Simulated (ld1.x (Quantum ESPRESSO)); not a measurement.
# Scattering properties, PAW potential for berkelium (Bk)

Bk (Z = 97), PAW, made with ld1.x (Quantum ESPRESSO) 7.5 (BLYP, fully relativistic). Core [Rn], reference 5f9 6d0 7s0 7p0 (charge +2). Waves: 7s (bound, empty): rcut 2.95, rcutus 3.60 bohr; 7s channel at -0.5 Ry: rcut 2.95, rcutus 3.60 bohr; 7p (bound, empty): rcut 3.10, rcutus 4.30 bohr; 7p channel at 0.15 Ry: rcut 3.10, rcutus 4.30 bohr; 6d (bound, empty): rcut 2.95, rcutus 3.90 bohr; 6d channel at 0.75 Ry: rcut 2.95, rcutus 3.90 bohr; 5f (bound): rcut 0.95, rcutus 1.20 bohr; 5f channel at 3.05 Ry: rcut 0.95, rcutus 1.20 bohr. Local part: all-electron potential smoothed inside 1.00 bohr (lloc = -1). Core correction: a·sin(br)/r model core inside 0.75 bohr. Augmentation charge: BESSEL, radius 0.80 bohr.

Open shells are filled in proportion to 2j + 1 (rel_dist='average').

The phase is arctan(r·u′/u) with u = r·R(r), unwrapped; energies in Ry, scanned from -3 to 5 Ry. A pole is an energy at which the radial function vanishes at the test radius. The pseudo phase is shifted by a multiple of π to meet the all-electron one at the reference energy, and phase errors are pseudo minus all-electron; the curves can meet again beyond the range given. Levels narrower than the energy grid can be missing from the lists of poles.

```tsv
channel	radius (bohr)	reference energy (Ry)	poles, all-electron	poles, pseudo	unbroken range about the reference energy with phases within 0.05 rad	phase error 1 Ry above the reference energy (rad)
s	4.62	-1.13	-0.88, 1.78	-0.88, 2.70	below 1.8	-0.000
p1/2	4.62	-0.83	-0.38, 2.42	-0.38, 2.12, 4.95	below 0.8	-0.000
p3/2	4.62	-0.72	-2.55, -0.03, 2.99	-0.03, 2.25, 4.87	-2.5 to 1.0	-0.000
d3/2	4.62	-1.00	-0.91, 1.07, 4.34	-0.91, 1.07, 3.61	below 2.0	-0.037
d5/2	4.62	-0.95	-0.84, 1.17, 4.49	-0.84, 1.16, 3.59	below 2.0	-0.036
f7/2	4.62	-1.22	-1.22, 0.61, 3.10	-1.22, 0.61, 3.10	the whole range	+0.000
```

The ghost test of this file was not conclusive.

Phases in the f7/2 channel:

| E (Ry) | all-electron | pseudo |
| --- | --- | --- |
| -3.00 | 1.435 | 1.436 |
| -2.52 | 1.421 | 1.421 |
| -2.04 | 1.399 | 1.399 |
| -1.56 | 1.365 | 1.365 |
| -1.08 | -1.820 | -1.820 |
| -0.60 | -1.994 | -1.994 |
| -0.12 | -3.508 | -3.508 |
| 0.36 | -4.607 | -4.607 |
| 0.84 | -4.785 | -4.785 |
| 1.32 | -4.989 | -4.989 |
| 1.80 | -6.925 | -6.924 |
| 2.28 | -7.694 | -7.694 |
| 2.76 | -7.809 | -7.809 |
| 3.24 | -7.870 | -7.870 |
| 3.72 | -7.928 | -7.928 |
| 4.20 | -8.029 | -8.029 |
| 4.68 | -8.678 | -8.677 |

The calculation behind this took 3.5 s on one thread (processor not recorded).
